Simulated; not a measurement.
Results of a calculation; reference values are marked as such.
All-electron atom: Rb31+ in [He] 2s1 2p2 3p1 (not the ground configuration). Code: a radial shooting solver on a logarithmic mesh with Libxc functionals. Model: Dirac Kohn-Sham, PBE, spin-unpolarised, spherical densities, point nucleus; open shells are shared between the two j in proportion to 2j + 1.

Normalised radial functions P(r) = r R(r) (large component), r in bohr:

```
   r/bohr * 3p3/2 (the largest magnitude, 1.83, reaches the edge; | marks zero)
 0.002097                             *
 0.002603                             *
  0.00323                             *
 0.004009                             *
 0.004976                             *
 0.006176                             *
 0.007665                             |*
 0.009513                             |*
  0.01181                             |*
  0.01454                             | *
  0.01804                             |  *
  0.02239                             |   *
  0.02779                             |     *
  0.03449                             |       *
   0.0428                             |          *
  0.05312                             |            *
  0.06593                             |              *
  0.08183                             |                *
   0.1016                             |               *
    0.126                             |           *
   0.1564                             |    *
   0.1942                       *     |
    0.241            *                |
   0.2991    *                        |
   0.3712  *                          |
   0.4606       *                     |
   0.5717               *             |
   0.7096                       *     |
   0.8806                           * |
    1.093                             *
```

3p3/2: eigenvalue -1589.9 eV, 1 radial node at r = 0.174 bohr, <r> = 0.373 bohr, 90 % of the charge inside 0.550 bohr.

Run time: the calculation behind this needed 0.06 s (wall time) on one thread (processor not recorded).
